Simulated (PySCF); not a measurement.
PySCF job for Al(H)(Me)2(PH3) (C₂H₁₀AlP), SMILES P.[CH3][AlH][CH3] (of its parts, which are bonded in the computed structure), neutral, multiplicity 1, B3LYP-D3(BJ)/def2-SVP. Geometry optimised at B3LYP-D3(BJ)/def2-SVP.

```python
import numpy as np
from pyscf import gto, scf, dft, df
from pyscf.hessian import thermo

mol = gto.M(
    atom='''
    Al    0.76021701    0.52314780   -0.00000000
    H     0.52657850    2.10866712   -0.00000000
    C     1.26285947   -0.34449869    1.70756740
    H     0.71190540    0.05467646    2.57689059
    H     2.33555672   -0.17388473    1.91436657
    H     1.11863839   -1.43916648    1.69076439
    C     1.26285947   -0.34449869   -1.70756740
    H     2.33555673   -0.17388473   -1.91436657
    H     0.71190539    0.05467645   -2.57689059
    H     1.11863839   -1.43916648   -1.69076439
    P    -1.77015120   -0.06677606    0.00000000
    H    -2.58245822    0.38474004    1.07240493
    H    -2.17872990   -1.42669393    0.00000000
    H    -2.58245822    0.38474004   -1.07240493
    ''',
    basis='def2-SVP',
    charge=0,
    spin=0,
    max_memory=1600,
    verbose=3,
)
mf = dft.RKS(mol, xc='b3lyp').density_fit(auxbasis='def2-universal-jkfit')
mf.disp = 'd3bj'
mf.grids.level = 3
mf.conv_tol = 1e-11
mf.max_cycle = 100
mf.kernel()

# [left out here: the lines that compute and print the analytic Hessian (its translational invariance restored by hand, since the grid's response is missing), thermochemistry and intensities]
```

Program output:

```
converged SCF energy = -665.83160895742

WARN: DFTD3 does not support analytical Hessian, using finite difference


WARN: Mole.unit (angstrom) is changed to Bohr

Mode                                 0                   1                   2
Irrep
Freq [cm^-1]                       75.1967             90.3385             98.6197
Reduced mass [au]                   2.4955              1.0351              1.7302
Force const [Dyne/A]                0.0083              0.0050              0.0099
Char temp [K]                     108.1914            129.9770            141.8918
Normal mode                   x     y     z       x     y     z       x     y     z
       0  Al                 0.00 -0.00 -0.06    0.00  0.00 -0.01    0.03  0.06 -0.00
       1   H                -0.00 -0.00 -0.05    0.00  0.00 -0.03    0.18  0.08  0.00
       2   C                -0.13 -0.02 -0.03   -0.01  0.03  0.01   -0.09 -0.02  0.00
       3   H                -0.18 -0.02 -0.06   -0.00  0.07 -0.01    0.00  0.11  0.00
       4   H                -0.14 -0.04  0.05   -0.01  0.01 -0.00   -0.05 -0.24 -0.02
       5   H                -0.15 -0.02 -0.05   -0.04  0.03  0.04   -0.32  0.01  0.02
       6   C                 0.13  0.02 -0.03    0.01 -0.03  0.01   -0.09 -0.02 -0.00
       7   H                 0.14  0.04  0.05    0.01 -0.01 -0.00   -0.05 -0.24  0.02
       8   H                 0.18  0.02 -0.06    0.00 -0.07 -0.01    0.00  0.11 -0.00
       9   H                 0.15  0.02 -0.05    0.04 -0.03  0.04   -0.32  0.01 -0.02
      10   P                 0.00  0.00  0.06    0.00 -0.00  0.00    0.06 -0.02  0.00
      11   H                 0.18  0.08  0.16    0.13 -0.47  0.30   -0.03 -0.17  0.00
      12   H                -0.00  0.00  0.23    0.00 -0.00 -0.54    0.32 -0.09  0.00
      13   H                -0.18 -0.08  0.16   -0.13  0.47  0.30   -0.03 -0.17 -0.00
Mode                                 3                   4                   5
Irrep
Freq [cm^-1]                      115.3856            123.5999            162.5055
Reduced mass [au]                   1.0148              1.2390              2.1424
Force const [Dyne/A]                0.0080              0.0112              0.0333
Char temp [K]                     166.0142            177.8327            233.8092
Normal mode                   x     y     z       x     y     z       x     y     z
       0  Al                -0.00  0.00  0.00   -0.03  0.00 -0.00   -0.02  0.08 -0.00
       1   H                 0.00  0.00 -0.01   -0.09 -0.01 -0.00    0.02  0.08 -0.00
       2   C                -0.01 -0.01  0.00    0.07  0.01 -0.03    0.03 -0.07 -0.10
       3   H                 0.27  0.26  0.05    0.35  0.21  0.06    0.03 -0.27 -0.00
       4   H                 0.08 -0.37 -0.19    0.16 -0.25 -0.27    0.03 -0.03 -0.10
       5   H                -0.39  0.04  0.13   -0.21  0.04  0.09    0.11 -0.08 -0.29
       6   C                 0.01  0.01  0.00    0.07  0.01  0.03    0.03 -0.07  0.10
       7   H                -0.08  0.37 -0.19    0.16 -0.25  0.27    0.03 -0.03  0.10
       8   H                -0.27 -0.26  0.05    0.35  0.21 -0.06    0.03 -0.27  0.00
       9   H                 0.39 -0.04  0.13   -0.21  0.04 -0.09    0.11 -0.08  0.29
      10   P                -0.00 -0.00 -0.00   -0.04 -0.01  0.00   -0.02  0.01  0.00
      11   H                -0.02  0.03 -0.03   -0.02  0.03 -0.00   -0.07 -0.08  0.00
      12   H                 0.00 -0.00  0.03   -0.10  0.01 -0.00    0.13 -0.04  0.00
      13   H                 0.02 -0.03 -0.03   -0.02  0.03  0.00   -0.07 -0.08 -0.00
Mode                                 6                   7                   8
Irrep
Freq [cm^-1]                      210.3570            297.4806            327.7846
Reduced mass [au]                   5.8525              1.2764              1.2203
Force const [Dyne/A]                0.1526              0.0665              0.0772
Char temp [K]                     302.6570            428.0083            471.6091
Normal mode                   x     y     z       x     y     z       x     y     z
       0  Al                 0.13  0.03 -0.00   -0.04 -0.05 -0.00   -0.00 -0.00 -0.02
       1   H                 0.20  0.03 -0.00    0.31 -0.00 -0.00   -0.00 -0.00 -0.11
       2   C                 0.01  0.00  0.02    0.02  0.00  0.02   -0.02  0.01 -0.02
       3   H                -0.04  0.02 -0.02    0.07  0.04  0.03   -0.10  0.00 -0.07
       4   H                 0.00 -0.02  0.09    0.03  0.14 -0.10   -0.04 -0.06  0.10
       5   H                -0.01  0.01  0.01    0.14 -0.01  0.14   -0.08  0.01 -0.07
       6   C                 0.01  0.00 -0.02    0.02  0.00 -0.02    0.02 -0.01 -0.02
       7   H                 0.00 -0.02 -0.09    0.03  0.14  0.10    0.04  0.06  0.10
       8   H                -0.04  0.02  0.02    0.07  0.04 -0.03    0.10 -0.00 -0.07
       9   H                -0.01  0.01 -0.01    0.14 -0.01 -0.14    0.08 -0.01 -0.07
[...]
       3   H                 0.00 -0.00 -0.00   -0.00  0.00  0.00    0.00 -0.00  0.00
       4   H                 0.00 -0.00  0.00   -0.00 -0.00 -0.00   -0.00  0.00 -0.00
       5   H                 0.00  0.00  0.00    0.00 -0.00  0.00    0.00 -0.00  0.00
       6   C                 0.00 -0.00  0.00   -0.00 -0.00 -0.00    0.00  0.00  0.00
       7   H                 0.00 -0.00 -0.00   -0.00 -0.00  0.00    0.00 -0.00 -0.00
       8   H                 0.00 -0.00  0.00   -0.00  0.00 -0.00   -0.00  0.00  0.00
       9   H                 0.00  0.00 -0.00    0.00 -0.00 -0.00   -0.00  0.00  0.00
      10   P                 0.02  0.01 -0.00   -0.01  0.03 -0.00    0.00 -0.00 -0.03
      11   H                -0.27  0.17  0.39    0.27 -0.15 -0.37   -0.40  0.22  0.52
      12   H                -0.18 -0.66  0.00   -0.20 -0.67 -0.00    0.00  0.00 -0.01
      13   H                -0.27  0.17 -0.39    0.27 -0.15  0.37    0.40 -0.22  0.52
Mode                                30                  31                  32
Irrep
Freq [cm^-1]                     3002.5541           3002.9799           3078.6199
Reduced mass [au]                   1.0365              1.0363              1.0985
Force const [Dyne/A]                5.5058              5.5059              6.1344
Char temp [K]                    4320.0068           4320.6194           4429.4485
Normal mode                   x     y     z       x     y     z       x     y     z
       0  Al                -0.00  0.00 -0.00    0.00 -0.00 -0.00   -0.00 -0.00  0.00
       1   H                 0.00 -0.00  0.00   -0.00  0.00  0.00    0.00  0.00  0.00
       2   C                 0.01 -0.01  0.03   -0.01  0.01 -0.03    0.05  0.03 -0.01
       3   H                 0.20 -0.14 -0.28   -0.20  0.14  0.29   -0.12  0.10  0.20
       4   H                -0.42 -0.08 -0.07    0.42  0.07  0.07   -0.50 -0.08 -0.10
       5   H                 0.06  0.39  0.02   -0.06 -0.38 -0.02   -0.04 -0.34 -0.01
       6   C                -0.01  0.01  0.03   -0.01  0.01  0.03   -0.05 -0.03 -0.01
       7   H                 0.42  0.07 -0.07    0.42  0.07 -0.07    0.51  0.08 -0.10
       8   H                -0.19  0.14 -0.28   -0.20  0.14 -0.29    0.12 -0.10  0.20
       9   H                -0.06 -0.39  0.02   -0.06 -0.39  0.02    0.04  0.34 -0.01
      10   P                -0.00 -0.00  0.00    0.00  0.00  0.00    0.00 -0.00 -0.00
      11   H                -0.00 -0.00 -0.00   -0.00 -0.00  0.00    0.00 -0.00 -0.00
      12   H                 0.00  0.00  0.00   -0.00 -0.00  0.00    0.00  0.00  0.00
      13   H                 0.00  0.00 -0.00   -0.00 -0.00 -0.00   -0.00  0.00 -0.00
Mode                                33                  34                  35
Irrep
Freq [cm^-1]                     3079.3649           3091.9700           3092.4362
Reduced mass [au]                   1.0983              1.1014              1.1012
Force const [Dyne/A]                6.1360              6.2038              6.2047
Char temp [K]                    4430.5205           4448.6565           4449.3272
Normal mode                   x     y     z       x     y     z       x     y     z
       0  Al                -0.00 -0.00 -0.00   -0.00  0.00  0.00    0.00 -0.00  0.00
       1   H                 0.00  0.00 -0.00    0.00 -0.00 -0.00   -0.00  0.00 -0.00
       2   C                -0.06 -0.02  0.01   -0.02  0.05  0.03    0.02 -0.05 -0.03
       3   H                 0.13 -0.11 -0.21    0.26 -0.18 -0.40   -0.25  0.17  0.39
       4   H                 0.51  0.08  0.10    0.04  0.02  0.02   -0.02 -0.01 -0.01
       5   H                 0.03  0.32  0.01   -0.06 -0.43 -0.00    0.06  0.45  0.00
       6   C                -0.06 -0.02 -0.01    0.02 -0.05  0.03    0.02 -0.05  0.03
       7   H                 0.51  0.08 -0.10   -0.04 -0.02  0.02   -0.02 -0.01  0.01
       8   H                 0.13 -0.11  0.21   -0.26  0.18 -0.40   -0.25  0.17 -0.39
       9   H                 0.03  0.32 -0.01    0.06  0.43 -0.00    0.06  0.45 -0.00
      10   P                -0.00 -0.00  0.00   -0.00  0.00  0.00    0.00 -0.00  0.00
      11   H                 0.00 -0.00 -0.00    0.00  0.00 -0.00   -0.00  0.00  0.00
      12   H                 0.00  0.00 -0.00   -0.00 -0.00 -0.00    0.00  0.00 -0.00
      13   H                 0.00 -0.00  0.00   -0.00 -0.00 -0.00   -0.00  0.00 -0.00
temperature 298.1500 [K]
pressure 101325.00 [Pa]
Rotational constants [GHz] 4.20207 2.46113 1.78658
Symmetry number 1
Zero-point energy (ZPE) 0.10372 [Eh]   272314.436 [J/mol]
                           tot       elec      trans        rot        vib
Entropy [J/mol/K]       397.773      0.000    165.148    114.038    118.588
Cv [J/mol/K]            134.617      0.000     12.472     12.472    109.674
Cp [J/mol/K]            142.932      0.000     20.786     12.472    109.674
Internal energy [J/mol]                      3718.434   3718.434 290644.204
Internal energy [Eh]   -665.71808  -665.83161
Enthalpy [J/mol]                             6197.391   3718.434 290644.204
Enthalpy [Eh]          -665.71713
Gibbs free energy [J/mol]                  -43041.465 -30281.878 255287.224
Gibbs free energy [Eh] -665.76230
static polarisability / bohr^3: [[79.515  0.223 -0.   ]
 [ 0.221 66.527  0.   ]
 [ 0.    -0.    74.288]]
largest difference of analytic and finite-field dipole derivatives / e: 0.003063721000799269
mode   freq/cm-1   IR/(km/mol)   Raman/(A^4/amu)   depolarisation
   1       75.20         0.892             0.263            0.750
   2       90.34         0.002             0.012            0.750
   3       98.62         0.476             0.297            0.581
   4      115.39         0.002             0.052            0.750
   5      123.60         0.520             0.578            0.695
   6      162.51         1.296             1.762            0.748
   7      210.36         5.499             0.134            0.526
   8      297.48        24.413             5.555            0.556
   9      327.78         0.162            12.423            0.750
  10      508.76        24.841             2.786            0.750
  11      527.65        21.742             8.192            0.379
  12      568.46        47.183            18.257            0.059
  13      590.02         0.008             0.571            0.750
  14      654.84        17.245             6.306            0.750
  15      713.66       335.050             1.988            0.459
  16      735.16        68.475             2.074            0.495
  17      763.86       197.852             4.180            0.750
  18     1003.95        45.918            37.250            0.449
  19     1119.27         7.742            38.519            0.750
  20     1120.48        12.204            37.705            0.750
  21     1214.23        29.733             0.113            0.750
  22     1215.58         7.207             3.120            0.080
  23     1429.59         0.551            18.009            0.750
  24     1433.04         0.283             2.066            0.750
  25     1436.27         1.094            23.774            0.750
  26     1439.47         0.798             4.431            0.709
  27     1853.28       237.057           136.401            0.143
  28     2435.16        29.985           305.836            0.012
  29     2455.60        24.442           177.181            0.678
  30     2459.92        23.937           188.911            0.750
  31     3002.55        16.051             3.186            0.748
  32     3002.98         7.509           266.672            0.005
  33     3078.62         1.035            76.780            0.750
  34     3079.36        29.228           177.330            0.729
  35     3091.97        10.903            53.550            0.750
  36     3092.44        28.177           111.269            0.747
max |gradient| / (hartree/bohr): 8.73087198744371e-05
APT charges: [ 1.2535 -0.4362 -0.4236 -0.0102 -0.0096 -0.0115 -0.4236 -0.0096 -0.0102
 -0.0115  0.3814 -0.0946 -0.0998 -0.0946]
```

The run converged.
